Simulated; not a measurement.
Reactions of `[SiH3]SC[SiH2]Cl`.

Computed with an electronic-structure code on PBE0-D4/def2-TZVP structures; ΔE is electronic, products minus reactants. CCSD(T)/CBS is the MP2 limit (def2-TZVPP, def2-QZVPP) plus CCSD(T) − MP2 in def2-TZVPP, frozen cores. This one scheme is used for every species. Functionals use def2-TZVPP. Open shells (•) are unrestricted, without spin–orbit coupling. One conformer a species, not always the lowest.

| reaction | CCSD(T)/CBS(def2) (kcal/mol) |
| --- | --- |
| `[SiH3]SC[SiH2]Cl` + CH₃OH → `CO[SiH2]Cl` + `CS[SiH3]` | -25.8 |
| `[SiH3]SC[SiH2]Cl` + HCl → `ClC[SiH2]Cl` + `[SiH3]S` | ? |
| `[SiH3]SC[SiH2]Cl` → `[CH2][SiH2]Cl`• + `[SiH3][S]`• | ? |
| `[SiH3]SC[SiH2]Cl` + NH₃ → `N[SiH2]CS[SiH3]` + HCl | 11.1 |
| `[SiH3]SC[SiH2]Cl` → `C[SiH](S)[SiH2]Cl` | -15.4 |
| `[SiH3]SC[SiH2]Cl` + `N[SiH2][SiH3]` → `[SiH3][SiH2]N[SiH2]Cl` + `CS[SiH3]` | -18.4 |
| `[SiH3]SC[SiH2]Cl` + H₂O → `OCS[SiH3]` + `[SiH3]Cl` | 21.0 |

Fill in the missing values. (Estimate.)

The program gave: `[SiH3]SC[SiH2]Cl` + HCl → `ClC[SiH2]Cl` + `[SiH3]S`: +3.5 kcal/mol; `[SiH3]SC[SiH2]Cl` → `[CH2][SiH2]Cl`• + `[SiH3][S]`•: +74.6 kcal/mol.

Largest T1 diagnostic: 0.014, for `[SiH3][S]`•.

Wall times of runs on species here: PBE0-D4/def2-TZVP vibrational analysis (13 runs), 0.8 s to 6.3 min each. They ran on 2 to 4 threads of various AMD EPYC, Arm Neoverse and Intel Xeon processors (where recorded). Some shared hosts; development build.
